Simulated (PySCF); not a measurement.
# Levels of Pa⁸⁶⁺ from EOM-EA-GCCSD

Reference: closed-shell Pa⁸⁷⁺, [He] 2s2; one electron is added. Calculated with PySCF 2.14, two-component X2C-1e with screened spin-orbit coupling, an even-tempered Gaussian basis (16 s from 21 bohr⁻², ratio 2.6; 14 p from 28 bohr⁻², ratio 2.6; 7 d from 29 bohr⁻², ratio 2.8; 4 f from 530 bohr⁻², ratio 2.8); frozen nothing; the 28 highest virtual spinors dropped; of the others 56 kept and the rest restored at second order. No Breit or QED terms. Binding energies in eV.

```
level  Koopmans  second order  EOM-CCSD
2p1/2   30834.0       30832.3   30827.7
2p3/2   26938.6       26940.0   26940.0
```

For comparison, the ionisation energy of Pa⁸⁶⁺ is 30800 ± 240 eV (theoretical estimate listed by NIST; NIST Atomic Spectra Database, ionization energies).

Only part of the computed levels is shown.
